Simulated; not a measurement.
Results of a calculation; reference values are marked as such.
Species: the plutonium ion Pu2+. Configuration: [Rn] 5f6. Level of theory: non-relativistic Kohn-Sham, r2SCAN, spin-polarised, spherical densities, point nucleus; open shells are filled with parallel spins first (spin-orbit coupling, left out, can overturn this in heavy ions); meta-GGA in the generalised Kohn-Sham scheme; relativity is left out, which matters for an element this heavy (a radial shooting solver on a logarithmic mesh with Libxc functionals).

Local quantities along the radius. ELF = 1/(1 + alpha^2) is the electron localisation function; alpha = (tau - tau_W)/tau_unif compares the Pauli kinetic energy density with that of the uniform gas (summed over spins).

r (bohr)    ELF    alpha
0.00112   0.999  0.02684
0.001506  0.999  0.02960
0.002025  0.999  0.03376
0.002723  0.998  0.04031
0.003661  0.997  0.05119
0.004922  0.995  0.07057
0.006617  0.988   0.1084
0.008897  0.965   0.1902
0.01196   0.871   0.3845
0.01608   0.595   0.8244
0.02162   0.348    1.370
0.02907   0.417    1.182
0.03908   0.656   0.7249
0.05255   0.682   0.6835
0.07065   0.448    1.110
0.09498   0.442    1.124
0.1277    0.667   0.7067
0.1717    0.487    1.027
0.2308    0.384    1.267
0.3128    0.715   0.6314
0.4206    0.516   0.9685
0.5655    0.301    1.523
0.7603    0.703   0.6501
1.022     0.478    1.045
1.374     0.387    1.260
1.848     0.646   0.7403
2.484     0.552   0.9006
3.34      0.136    2.518
4.49      0.004    15.87
6.037     0.000    248.9

On this mesh the ELF has minima near r = 0.025, 0.082, 0.20, 0.49, 1.2 bohr, which separate the shells, and maxima near 0.045 (0.71), 0.13 (0.67), 0.31 (0.71), 0.76 (0.70), 2.1 (0.65).

Cost: the calculation behind this took 0.31 s (wall time) on one thread (processor not recorded).
